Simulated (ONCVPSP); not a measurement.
**lead (Pb): ONCV pseudisation with LDA (Perdew-Zunger), scalar-relativistic reference atom.**

Input for ONCVPSP 4.0.1:

```
# ATOM AND REFERENCE CONFIGURATION
# atsym  z   nc   nv     iexc    psfile
  Pb 82.00   13    2        3      upf
#
#   n    l    f
    1    0    2.00
    2    0    2.00
    2    1    6.00
    3    0    2.00
    3    1    6.00
    3    2   10.00
    4    0    2.00
    4    1    6.00
    4    2   10.00
    4    3   14.00
    5    0    2.00
    5    1    6.00
    5    2   10.00
    6    0    2.00
    6    1    2.00
#
# PSEUDOPOTENTIAL AND OPTIMIZATION
# lmax
    1
#
#   l,   rc,      ep,       ncon, nbas, qcut
    0    1.55    0.00    4    9    4.70
    1    2.70    0.00    4    8    3.00
#
# LOCAL POTENTIAL
# lloc, lpopt,  rc(5),   dvloc0
    4    5    1.00    1.00
#
# VANDERBILT-KLEINMAN-BYLANDER PROJECTORs
# l, nproj, debl
    0    1    2.60
    1    2    1.50
#
# MODEL CORE CHARGE
# icmod, fcfact, rcfact
    0    0.00    0.00
#
# LOG DERIVATIVE ANALYSIS
# epsh1, epsh2, depsh
   -2.00    5.00    0.02
#
# OUTPUT GRID
# rlmax, drl
    6.00    0.01
#
# TEST CONFIGURATIONS
# ncnf
    4
# nvcnf
#   n    l    f
    2
    6    0    2.00
    6    1    1.00
#
    2
    6    0    2.00
    6    1    0.00
#
    2
    6    0    1.00
    6    1    0.00
#
    2
    6    0    0.00
    6    1    4.00
#
```

Command:

```bash
oncvpsp.x < Pb.dat > Pb.out
```

Resulting log (shortened: citation, most of the input echo, consistency checks and plot data are left out):

```
ONCVPSP  (Optimized Norm-Conservinng Vanderbilt PSeudopotential)
scalar-relativistic version 4.0.1

#   n    l    f        energy (Ha)
    1    0    2.00    -3.2364885E+03
    2    0    2.00    -5.7892844E+02
    2    1    6.00    -4.9670031E+02
    3    0    2.00    -1.3895969E+02
    3    1    6.00    -1.1539005E+02
    3    2   10.00    -9.1331780E+01
    4    0    2.00    -3.1432777E+01
    4    1    6.00    -2.3707992E+01
    4    2   10.00    -1.4771326E+01
    4    3   14.00    -4.8971832E+00
    5    0    2.00    -5.3074417E+00
    5    1    6.00    -3.1588589E+00
    5    2   10.00    -7.8228232E-01
    6    0    2.00    -4.5289292E-01
    6    1    2.00    -1.3634936E-01

Reference configufation results
  iterations    22
  all-electron total energy (Ha)   -2.08707018D+04

Begin loop to  construct optimized pseudo wave functions
and semi-local pseudopoentials for all angular momenta

Calculating optimized projector #   1

 for l=   0

    Fraction of norm inside rc  0.147834
    Optimizing pswf for qcut=   4.69 a_B^-1,  ecut=  10.99 Ha

optimize: ERROR ps0norm > uunorm, code will stop
```

The run stopped because the continuity conditions at rc already need more norm inside rc than the all-electron wave has, so norm conservation cannot be met.

The run took about 0.31 s on one core of a shared server CPU.
